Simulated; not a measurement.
Reactions of `OC(O)O[SiH3]`.

Gas-phase electronic energies from the program, PBE0-D4/def2-TZVP geometries. CBS: MP2 limit from def2 TZ/QZ plus the TZ coupled-cluster correction, frozen cores. This one scheme is used for every species. Functionals use def2-TZVPP. For Ge outer-core shells are correlated without core-valence functions, which leaves a few kJ/mol of doubt a bond. Scalar relativity is left out up to krypton. One conformer a species, not always the lowest.

```json
{"reaction": "`OC(O)O[SiH3]` + `N=CCl` → `[SiH3]/N=C/Cl` + `OC(O)O`", "ωB97M-V (kJ/mol)": "40", "B2PLYP (kJ/mol)": "37", "ωB97X-V (kJ/mol)": "41"}
{"reaction": "`OC(O)O[SiH3]` + `O[SiH](F)[NH][GeH3]` → `O[SiH](F)N[SiH3]` + `OC(O)[O][GeH3]`", "ωB97M-V (kJ/mol)": "13", "B2PLYP (kJ/mol)": "14", "ωB97X-V (kJ/mol)": "13"}
{"reaction": "`OC(O)O[SiH3]` + `CO[SiH2]N` → `CO[SiH](N)[SiH3]` + `OC(O)O`", "ωB97M-V (kJ/mol)": "96", "B2PLYP (kJ/mol)": "98", "ωB97X-V (kJ/mol)": "91"}
{"reaction": "`OC(O)O[SiH3]` + H₂S → `OC(S)O[SiH3]` + H₂O", "ωB97M-V (kJ/mol)": "27", "B2PLYP (kJ/mol)": "28", "ωB97X-V (kJ/mol)": "30"}
{"reaction": "`OC(O)O[SiH3]` + NH₃ → `NC(O)O[SiH3]` + H₂O", "ωB97M-V (kJ/mol)": "5", "B2PLYP (kJ/mol)": "5", "ωB97X-V (kJ/mol)": "6"}
{"reaction": "`OC(O)O[SiH3]` + `N=C(O)F` → `N=C(F)O[SiH3]` + `OC(O)O`", "ωB97M-V (kJ/mol)": "23", "B2PLYP (kJ/mol)": "22", "ωB97X-V (kJ/mol)": "23"}
{"reaction": "`OC(O)O[SiH3]` → `OC(O)(O)[SiH3]`", "ωB97M-V (kJ/mol)": "116", "B2PLYP (kJ/mol)": "122", "ωB97X-V (kJ/mol)": "117"}
```

Task: Give the CCSD(T)/CBS values in the same order. (An estimate is asked.)

Result: the program gave: 40, 15, 93, 19, 0, 20, 118 kJ/mol.

Largest T1 diagnostic: 0.013, for `N=C(F)O[SiH3]`.

Wall-clock times of runs on species here (3 to 14 atoms): PBE0-D4/def2-TZVPP single point (17 runs), 0.2 to 7.5 s each on 2 to 4 threads, plus one NVIDIA H100 GPU for one of the runs; PBE0-D4/def2-TZVP vibrational analysis (10 runs), 0.8 s to 3.4 min each on 2 to 4 threads, plus one NVIDIA H100 GPU for one of the runs. They ran on various AMD EPYC, Arm Neoverse and Intel Xeon processors (where recorded). Some hosts and some GPUs were shared, so the times are rough. The program was a development build.
